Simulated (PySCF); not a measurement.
A mixed set of molecules.

All values: CAM-B3LYP/def2-SVPD (PySCF) at GFN2-xTB geometries, gas phase, one conformer each. Core orbitals are frozen in the response; Δα² is half the sum of the squared differences of the principal polarisabilities.

Question: Rank by HOMO energy, lowest first.
A. `N[Si@H](C=O)O[SiH3]`
B. `N[Si@@H]1OC[SiH2]O1`
C. `O=CO[SiH2]N[SiH3]`

Answer: B (-9.21 eV), C (-9.09 eV), A (-8.30 eV).

Question: Rank by polarisability anisotropy Δα, highest first.
A. `[NH2:1][Si@@H:2]1[O:3][CH2:4][SiH2:5][O:6]1` with H–N1–Si2–O3 -54° and 172°
B. `[NH2:1][Si@H:2]([CH:3]=[O:4])[O:5][SiH3:6]` with H–N1–Si2–C3 -45° and 174°, N1–Si2–C3–O4 60°, N1–Si2–O5–Si6 9°
C. `[O:1]=[CH:2][O:3][SiH2:4][NH:5][SiH3:6]` with O1–C2–O3–Si4 0°, C2–O3–Si4–N5 176°, O3–Si4–N5–Si6 -178°
D. `[NH2:1][SiH2:2][C:3](=[O:4])[O:5][SiH3:6]` with H–N1–Si2–C3 -41° and 179°, N1–Si2–C3–O4 82°, Si2–C3–O5–Si6 178°

Answer: C (4.00 Å³), D (2.75 Å³), B (2.34 Å³), A (1.76 Å³).

Question: Rank by dipole moment, lowest first.
A. `[NH2:1][Si@H:2]([CH:3]=[O:4])[O:5][SiH3:6]` with H–N1–Si2–C3 -45° and 174°, N1–Si2–C3–O4 60°, N1–Si2–O5–Si6 9°
B. `[NH2:1][SiH2:2][C:3](=[O:4])[O:5][SiH3:6]` with H–N1–Si2–C3 -41° and 179°, N1–Si2–C3–O4 82°, Si2–C3–O5–Si6 178°
C. `[NH2:1][Si@@H:2]1[O:3][CH2:4][SiH2:5][O:6]1` with H–N1–Si2–O3 -54° and 172°

Answer: C (0.34 D), B (1.61 D), A (2.70 D).

All values together:

```tsv
SMILES	formula	μ (D)	HOMO (eV)	LUMO (eV)	α (Å³)	Δα (Å³)	electrons	α per electron (Å³)
N[Si@@H]1OC[SiH2]O1	CH7NO2Si2	0.34	-9.21	0.87	10.43	1.76	64	0.163
N[SiH2]C(=O)O[SiH3]	CH7NO2Si2	1.61	-9.10	0.16	11.47	2.75	64	0.179
N[Si@H](C=O)O[SiH3]	CH7NO2Si2	2.70	-8.30	-0.39	11.15	2.34	64	0.174
O=CO[SiH2]N[SiH3]	CH7NO2Si2	2.64	-9.09	0.60	11.24	4.00	64	0.176
```

Conformers: `[NH2:1][Si@@H:2]1[O:3][CH2:4][SiH2:5][O:6]1` with H–N1–Si2–O3 -54° and 172°; `[NH2:1][SiH2:2][C:3](=[O:4])[O:5][SiH3:6]` with H–N1–Si2–C3 -41° and 179°, N1–Si2–C3–O4 82°, Si2–C3–O5–Si6 178°; `[NH2:1][Si@H:2]([CH:3]=[O:4])[O:5][SiH3:6]` with H–N1–Si2–C3 -45° and 174°, N1–Si2–C3–O4 60°, N1–Si2–O5–Si6 9°; `[O:1]=[CH:2][O:3][SiH2:4][NH:5][SiH3:6]` with O1–C2–O3–Si4 0°, C2–O3–Si4–N5 176°, O3–Si4–N5–Si6 -178°.

Timing: 4 timed runs behind this (TDDFT CAM-B3LYP/def2-SVPD; inputs of 13 atoms) needed 54 to 67 s of wall time each, on one thread of Arm Neoverse N1. The hosts were shared, so the times are rough.
